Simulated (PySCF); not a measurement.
# Si2GeH7NCl2

Si2GeH7NCl2 is a small molecule, neutral, singlet. The structure, one conformer, was relaxed in the gas phase by PBE0-D3(BJ)/def2-SVP. No frequency run checks that it is a minimum.

SMILES: [SiH3]N[Si](Cl)(Cl)[GeH3]

```
atom   x (Å)   y (Å)   z (Å)
 Si1  -0.339   1.259  -0.041
  N2   1.264   0.671  -0.224
 Si3   1.904  -0.940   0.003
 Ge4  -1.991  -0.428   0.154
 Cl5  -0.787   2.466  -1.666
 Cl6  -0.481   2.491   1.625
  H7   1.951   1.392  -0.442
  H8   2.802  -1.026   1.195
  H9   2.681  -1.372  -1.197
 H10   0.736  -1.846   0.200
 H11  -1.947  -1.371  -1.060
 H12  -1.793  -1.239   1.445
 H13  -3.353   0.284   0.203
```

Shieldings: GIAO PBE0/pcSseg-1. Shifts are against computed references at the same level: H TMS (σ 31.27 ppm), Si TMS (σ 352.0 ppm). Core levels by delta-SCF with SCAN, pcX-2 on the ionised atom and pcseg-1 elsewhere, spin-free X2C (2p3/2 is the spin-free 2p value less a third of a first-order spin-orbit splitting); from the vacuum level, for chosen atoms.

Question: Give the shieldings and core levels atom by atom.

Answer: 
```json
{"atoms": "Si1", "bonded to": "2 Cl + 1 Ge + 1 N", "σ (ppm)": "326.5", "δ (ppm)": "25.5", "core level (eV)": "2p3/2 108.37"}
{"atoms": "N2", "bonded to": "2 Si + 1 H", "σ (ppm)": "213.9", "δ (ppm)": "-", "core level (eV)": "1s 404.77"}
{"atoms": "Si3", "bonded to": "1 N + 3 H", "σ (ppm)": "405.3", "δ (ppm)": "-53.3", "core level (eV)": "2p3/2 107.54"}
{"atoms": "Ge4", "bonded to": "1 Si + 3 H", "σ (ppm)": "1652.0", "δ (ppm)": "-", "core level (eV)": "-"}
{"atoms": "Cl5", "bonded to": "1 Si", "σ (ppm)": "798.7", "δ (ppm)": "-", "core level (eV)": "2p3/2 205.86"}
{"atoms": "Cl6", "bonded to": "1 Si", "σ (ppm)": "777.1", "δ (ppm)": "-", "core level (eV)": "2p3/2 205.78"}
{"atoms": "H7", "bonded to": "1 N", "σ (ppm)": "30.36", "δ (ppm)": "0.91", "core level (eV)": "-"}
{"atoms": "H8 H9 H10", "bonded to": "1 Si", "σ (ppm)": "26.61", "δ (ppm)": "4.65", "core level (eV)": "-"}
{"atoms": "H11 H12 H13", "bonded to": "1 Ge", "σ (ppm)": "27.52", "δ (ppm)": "3.75", "core level (eV)": "-"}
```

Values are those of this one static structure, with the three H of a rotating XH3 group averaged; atoms that internal rotation interchanges would show their mean in an NMR spectrum.

Question: Which of Si1, Si3 holds its core electrons tightest, and by how much against the loosest?

Answer: Si1 (bonded to 2 Cl + 1 Ge + 1 N), by 0.83 eV over Si3 (bonded to 1 N + 3 H).

Question: By CAM-B3LYP/def2-SVPD (TDDFT singlets, Tamm-Dancoff triplets, ionisation by delta-SCF), where does absorption start, and what does vertical ionisation take?

Answer: The lowest singlet lies at 6.68 eV (f 0.002), the strongest of the first 6 at 7.54 eV (f 0.140), the lowest triplet at 6.32 eV; vertical ionisation takes 10.05 eV.

Shieldings and excitations lack spin-orbit coupling, which matters at and next to atoms heavier than Zn.

Time and hardware: 3 timed runs behind this (inputs of 13 atoms) took 36 s to 5.9 min of wall time each, on one thread of Arm Neoverse V1. For example: PBE0/pcSseg-1 NMR shielding, 36 s; TDDFT CAM-B3LYP/def2-SVPD, 5.9 min. The times give a sense of scale, and aren't a controlled comparison. The hosts were shared, so the times are rough.
